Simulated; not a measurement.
Program: an electronic-structure code.

input.yaml

```yaml
accuracy: low
crystal:
  lattice:
    - [6.269221, 0.0, 0.0]
    - [0.0, 6.269221, 0.0]
    - [0.0, 0.0, 6.269221]
  atoms:
    - { symbol: O, position: [0.19363718, 0.08680777, 0.31625795] }
    - { symbol: H, position: [0.19651164, 0.24358797, 0.30897975] }
    - { symbol: H, position: [0.15019147, 0.06303618, 0.46302571] }
    - { symbol: O, position: [0.18962615, 0.90387841, 0.70412118] }
    - { symbol: H, position: [0.34761475, 0.8891201, 0.70081417] }
    - { symbol: H, position: [0.13270393, 0.75635322, 0.72267525] }
    - { symbol: O, position: [0.77221724, 0.71764485, 0.3795931] }
    - { symbol: H, position: [0.89706526, 0.70557761, 0.29380248] }
    - { symbol: H, position: [0.7231006, 0.56298591, 0.3905493] }
    - { symbol: O, position: [0.55972917, 0.93403771, 0.05766196] }
    - { symbol: H, position: [0.64866424, 1.05943234, 0.00533834] }
    - { symbol: H, position: [0.62794968, 0.84275253, 0.15570841] }
    - { symbol: O, position: [0.5999272, 0.33477995, 0.47465136] }
    - { symbol: H, position: [0.63275572, 0.18222279, 0.44534134] }
    - { symbol: H, position: [0.48995457, 0.35914244, 0.3533638] }
    - { symbol: O, position: [0.7959574, 0.2693409, 0.85439244] }
    - { symbol: H, position: [0.91231904, 0.35609759, 0.92235497] }
    - { symbol: H, position: [0.70164349, 0.34086016, 0.75193625] }
    - { symbol: Li, position: [0.262385, 0.9130322, 1.05913623] }
    - { symbol: Cl, position: [0.21516535, 0.55467131, 0.09635386] }
basis:
  ecutwfc: 420.0
kpoints:
  mp_grid: { grid: [1, 1, 1] }
hamiltonian:
  xc: pbe
scf:
  occupations: { method: fermi_dirac, width: 0.05 }
  lower_state_search: "off"
  max_iter: 2
md:
  timestep: 0.5
  n_steps: 25
  ensemble: nvt_nose_hoover
  temperature: 350.0
  initial_velocities: maxwell_boltzmann
  seed: 442621
  nose_hoover: { tau: 50.0, chain_length: 1 }
```

Launched with:

```bash
$ dft run input.yaml --threads 1 --pin off --max-ram 3072MiB --backend cpu --events-out ev --progress --plain --runs-dir out
```

**Question.** Does this input run?

**Answer.** The calculation stopped without meeting its thresholds.

```
[...]
Error: did not converge after 2 iterations: dr2 = 2.61e-3 (threshold 2.00e-8), under the density mixer `msr1`, which `scf.mixing.algorithm: auto` chose by the deck's other keys (type `scf.mixing.algorithm: msr1` to keep it); raise `scf.max_iter`, which need not help a stalled SCF, or adjust the mixing (`scf.mixing`) or, under a smearing, its width (`scf.occupations.width`, in either direction: another width is another result); this run sums exchange and correlation on more points than the dense …
```

Run time: the run behind this (20 atoms in its input, 2 SCF iterations) lasted 1.4 s of wall time on one thread of Arm Neoverse V1, with a peak memory of 0.31 GiB. The host was shared, and the program was a development build.
